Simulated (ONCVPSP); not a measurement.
## Zn ONCV: all-electron and pseudo phase curves

```
Element                 : Zn (Z = 30)
Generator               : ONCVPSP 4.0.1
Type                    : optimised norm-conserving Vanderbilt (ONCV)
Functional              : PBEsol
Relativity              : scalar-relativistic
Frozen core             : [Ne]
Valence charge          : 20
Reference configuration : 3s2 3p6 3d10 4s1 4p1
Partial waves           : 3s+4s: rc 1.05 bohr, ncon 5, nbas 10, qcut 13.3 1/bohr, 2 projectors; 3p+4p: rc 1.05 bohr, ncon 4, nbas 9, qcut 14.1 1/bohr, 2 projectors; 3d: rc 1.00 bohr, ncon 3, nbas 7, qcut 17.5 1/bohr, 2 projectors, debl 2.4 Ha
Local potential         : polynomial inside 0.85 bohr (lpopt 2, dvloc0 0 Ha)
Core correction         : Teter function, fcfact 3.5, rcfact 1.25
```

The phase is arctan(r·R′/R) of the radial function R(r), unwrapped; energies in Ha, scanned from -6 to 5 Ha. A pole is an energy at which the radial function vanishes at the test radius. The pseudo phase is shifted by a multiple of π to meet the all-electron one at the reference energy, and phase errors are pseudo minus all-electron; the curves can meet again beyond the range given. Levels narrower than the energy grid can be missing from the lists of poles.

| channel | radius (bohr) | reference energy (Ha) | poles, all-electron | poles, pseudo | unbroken range about the reference energy with phases within 0.05 rad | phase error 1 Ha above the reference energy (rad) |
| --- | --- | --- | --- | --- | --- | --- |
| s | 1.07 | -0.27 | -3.52 | -3.52 | the whole range | +0.000 |
| p | 1.07 | -0.08 | -1.68 | -1.68 | the whole range | +0.000 |
| d | 1.02 | -0.45 | 1.43 | 1.43 | the whole range | +0.000 |

Phases in the d channel:

```json
{"E (Ha)": "-5.96", "all-electron": "1.147", "pseudo": "1.147"}
{"E (Ha)": "-5.68", "all-electron": "1.129", "pseudo": "1.129"}
{"E (Ha)": "-5.40", "all-electron": "1.110", "pseudo": "1.110"}
{"E (Ha)": "-5.12", "all-electron": "1.087", "pseudo": "1.087"}
{"E (Ha)": "-4.84", "all-electron": "1.062", "pseudo": "1.062"}
{"E (Ha)": "-4.56", "all-electron": "1.033", "pseudo": "1.033"}
{"E (Ha)": "-4.28", "all-electron": "0.999", "pseudo": "0.999"}
{"E (Ha)": "-4.00", "all-electron": "0.958", "pseudo": "0.958"}
{"E (Ha)": "-3.72", "all-electron": "0.910", "pseudo": "0.910"}
{"E (Ha)": "-3.44", "all-electron": "0.850", "pseudo": "0.851"}
{"E (Ha)": "-3.16", "all-electron": "0.776", "pseudo": "0.777"}
{"E (Ha)": "-2.88", "all-electron": "0.683", "pseudo": "0.683"}
{"E (Ha)": "-2.60", "all-electron": "0.562", "pseudo": "0.562"}
{"E (Ha)": "-2.32", "all-electron": "0.404", "pseudo": "0.405"}
{"E (Ha)": "-2.04", "all-electron": "0.202", "pseudo": "0.202"}
{"E (Ha)": "-1.76", "all-electron": "-0.046", "pseudo": "-0.046"}
{"E (Ha)": "-1.48", "all-electron": "-0.321", "pseudo": "-0.321"}
{"E (Ha)": "-1.20", "all-electron": "-0.587", "pseudo": "-0.587"}
{"E (Ha)": "-0.92", "all-electron": "-0.814", "pseudo": "-0.814"}
{"E (Ha)": "-0.64", "all-electron": "-0.995", "pseudo": "-0.995"}
{"E (Ha)": "-0.36", "all-electron": "-1.135", "pseudo": "-1.135"}
{"E (Ha)": "-0.08", "all-electron": "-1.244", "pseudo": "-1.244"}
{"E (Ha)": "0.20", "all-electron": "-1.331", "pseudo": "-1.331"}
{"E (Ha)": "0.48", "all-electron": "-1.401", "pseudo": "-1.401"}
{"E (Ha)": "0.76", "all-electron": "-1.460", "pseudo": "-1.460"}
{"E (Ha)": "1.04", "all-electron": "-1.511", "pseudo": "-1.511"}
{"E (Ha)": "1.32", "all-electron": "-1.555", "pseudo": "-1.555"}
{"E (Ha)": "1.60", "all-electron": "-1.595", "pseudo": "-1.595"}
{"E (Ha)": "1.88", "all-electron": "-1.631", "pseudo": "-1.631"}
{"E (Ha)": "2.16", "all-electron": "-1.665", "pseudo": "-1.665"}
{"E (Ha)": "2.44", "all-electron": "-1.698", "pseudo": "-1.698"}
{"E (Ha)": "2.72", "all-electron": "-1.731", "pseudo": "-1.731"}
{"E (Ha)": "3.00", "all-electron": "-1.764", "pseudo": "-1.764"}
{"E (Ha)": "3.28", "all-electron": "-1.797", "pseudo": "-1.797"}
{"E (Ha)": "3.56", "all-electron": "-1.832", "pseudo": "-1.832"}
{"E (Ha)": "3.84", "all-electron": "-1.869", "pseudo": "-1.869"}
{"E (Ha)": "4.12", "all-electron": "-1.909", "pseudo": "-1.909"}
{"E (Ha)": "4.40", "all-electron": "-1.953", "pseudo": "-1.953"}
{"E (Ha)": "4.68", "all-electron": "-2.003", "pseudo": "-2.002"}
{"E (Ha)": "4.96", "all-electron": "-2.060", "pseudo": "-2.059"}
```

Time and hardware: the ONCVPSP run behind this took 3.5 s of wall time on one thread (processor not recorded).
